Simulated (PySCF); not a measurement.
Species: Zr(C5H4Me)Cl3, C₆H₇Cl₃Zr (singlet state).
Bonds: Zr1–C2, Zr1–C4, Zr1–C5, Zr1–C6, Zr1–C7, Zr1–Cl15, Zr1–Cl16, Zr1–Cl17, C2–C3, C2–C4, C2–C7, C4–C5, C5–C6, C6–C7. Hydrogens: H8, H9, H10 on C3; H11 on C4; H12 on C5; H13 on C6; H14 on C7.

Definitions: NICS(0) = −σiso at the ring centroid; NICS(1) = −σiso and NICS(1)zz = −σzz at ±1 Å along the ring normal z. Level: GIAO PBE0/pcSseg-1 (def2-TZVP on Zr) (PySCF, non-relativistic apart from core potentials, gas phase) on the PBE0-D3(BJ)/def2-SVP geometry, one conformer. Atoms past krypton carry core potentials. Spin–orbit coupling is left out although an atom past zinc is present.

Ring bond lengths (Å), with Mayer bond orders in brackets: C2–C4 1.421 (1.20), C4–C5 1.416 (1.23), C5–C6 1.417 (1.22), C6–C7 1.415 (1.23), C7–C2 1.422 (1.19).

Problem. Give the NICS values of each ring in ppm.

Solution. 
```tsv
ring	type	NICS(0)	NICS(1), two faces	NICS(1)zz, two faces	rms pucker (Å)	centre to ring atoms, mean (Å)
C2–C4–C5–C6–C7	5-membered carbocycle	-18.0	-11.0 / -27.3	-27.3 / -21.0	0.00	1.21
```

Problem. What do they say, and how far can they be read as aromaticity?

Solution. 
- C2–C4–C5–C6–C7: mean NICS(1)zz -24.2 ppm, shielded. C2, C4, C5, C6, C7 have four or more neighbours; no verdict on aromaticity is drawn. The two faces differ by 6.3 ppm, so no symmetry operation interchanges them.

Problem. Give the inner angles of the rings.

Solution. 
- C2–C4–C5–C6–C7: C2 107.0°, C4 108.6°, C5 107.9°, C6 107.8°, C7 108.7°; sum 540.0° against 540° for a flat convex ring.

Problem. How do the values depend on the level or the medium?

Solution. 
```csv
level,"NICS(0), C2–C4–C5–C6–C7","mean NICS(1)zz, C2–C4–C5–C6–C7"
"PBE0/pcSseg-1 (def2-TZVP on Zr), gas",-18.0,-24.2
"wB97X-D/pcSseg-1 (def2-TZVP on Zr), gas",-18.1,-25.4
```

The geometry is the same throughout.

On an Arm Neoverse V2 with one thread, shared host, this took 67 s wall (with the writing of density and orbital grids) and 1.4 GiB of memory at its peak. This is the whole shielding run at PBE0/pcSseg-1 (def2-TZVP on Zr), SCF included.
